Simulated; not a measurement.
The numbers below are computed, except where a source is named.
All-electron atom: the tin ion Sn3+ in [Kr] 4d10 5s1.

Level of theory: Dirac Kohn-Sham, PBE, spin-unpolarised, spherical densities, point nucleus; speed of light set to 1370.36 atomic units (10 times the physical value, a model run) (a radial shooting solver on a logarithmic mesh with Libxc functionals).

Energy parts (hartree):
part                        energy
total                  -6024.43442
kinetic                 6025.02195
electron-nucleus      -14276.85262
Hartree                 2387.32982
exchange-correlation    -159.93358

Orbitals (lengths in bohr, moments of r in powers of bohr; <r^-3> diverges for s and p1/2; r(max) is where P^2 peaks; r(90%) holds 90 % of the orbital's charge):
| orbital | occ. | eigenvalue (hartree) | <r^-3> | r(90%) | <r^4> | r(max) | small-component weight |
|---|---|---|---|---|---|---|---|
| 1s1/2 | 2 | -1029.355 | - | 0.0541 | 3.872e-06 | 0.02013 | 3.26e-04 |
| 2s1/2 | 2 | -152.8179 | - | 0.202 | 0.0006979 | 0.1115 | 6.80e-05 |
| 2p1/2 | 2 | -143.0220 | - | 0.182 | 0.0004571 | 0.08728 | 6.83e-05 |
| 2p3/2 | 4 | -142.9438 | 4059 | 0.182 | 0.0004578 | 0.08733 | 6.82e-05 |
| 3s1/2 | 2 | -30.25824 | - | 0.517 | 0.03054 | 0.3200 | 1.96e-05 |
| 3p1/2 | 2 | -26.22016 | - | 0.515 | 0.02974 | 0.3065 | 1.91e-05 |
| 3p3/2 | 4 | -26.20600 | 738.6 | 0.515 | 0.02977 | 0.3066 | 1.91e-05 |
| 3d3/2 | 4 | -18.72173 | 117.8 | 0.495 | 0.02532 | 0.2516 | 1.80e-05 |
| 3d5/2 | 6 | -18.71852 | 117.7 | 0.495 | 0.02533 | 0.2516 | 1.80e-05 |
| 4s1/2 | 2 | -5.63028 | - | 1.23 | 0.9843 | 0.7722 | 5.25e-06 |
| 4p1/2 | 2 | -4.28723 | - | 1.32 | 1.306 | 0.7997 | 4.67e-06 |
| 4p3/2 | 4 | -4.28469 | 132.6 | 1.32 | 1.307 | 0.7999 | 4.67e-06 |
| 4d3/2 | 4 | -2.06097 | 14.77 | 1.66 | 3.256 | 0.8811 | 3.29e-06 |
| 4d5/2 | 6 | -2.06057 | 14.76 | 1.66 | 3.257 | 0.8812 | 3.29e-06 |
| 5s1/2 | 1 | -1.27079 | - | 3.16 | 42.54 | 1.963 | 9.12e-07 |

The highest occupied level is 5s1/2 at -34.580 eV. The density falls to 0.001 e/bohr^3 at r = 3.38 bohr.

The run behind this needed 0.09 s of wall time on one thread (processor not recorded).
